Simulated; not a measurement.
Values are calculated unless marked as measured or tabulated.
Pa7+, 84 electrons, occupied as [Hg] 6p4. Level of theory: Dirac Kohn-Sham, LB94 model potential, spin-unpolarised, spherical densities, finite nucleus; open shells fill j = l - 1/2 first; Fermi nuclear charge, rms radius 5.6995 fm (a radial shooting solver on a logarithmic mesh with Libxc functionals).

Spin-orbit splittings of the eigenvalues, e(l+1/2) - e(l-1/2), with zeta = 2 splitting/(2l+1) and mean radii in bohr:

| shell | occ. | splitting (eV) | zeta (eV) | <r> j=l-1/2 | <r> j=l+1/2 |
|---|---|---|---|---|---|
| 2p | 6 | 3651 | 2434 | 0.04649 | 0.05659 |
| 3p | 6 | 837.9 | 558.6 | 0.1403 | 0.1585 |
| 3d | 10 | 171.2 | 68.49 | 0.1367 | 0.1421 |
| 4p | 6 | 215.9 | 144.0 | 0.3241 | 0.3605 |
| 4d | 10 | 39.95 | 15.98 | 0.3576 | 0.3685 |
| 4f | 14 | 10.39 | 2.969 | 0.3584 | 0.3638 |
| 5p | 6 | 51.76 | 34.50 | 0.7060 | 0.7848 |
| 5d | 10 | 7.773 | 3.109 | 0.8758 | 0.9022 |
| 5f | 0 | 1.086 | 0.3103 | 1.226 | 1.243 |
| 6p | 4 | 11.39 | 7.596 | 1.530 | 1.686 |

The calculation behind this took 0.2 s on one thread (processor not recorded).
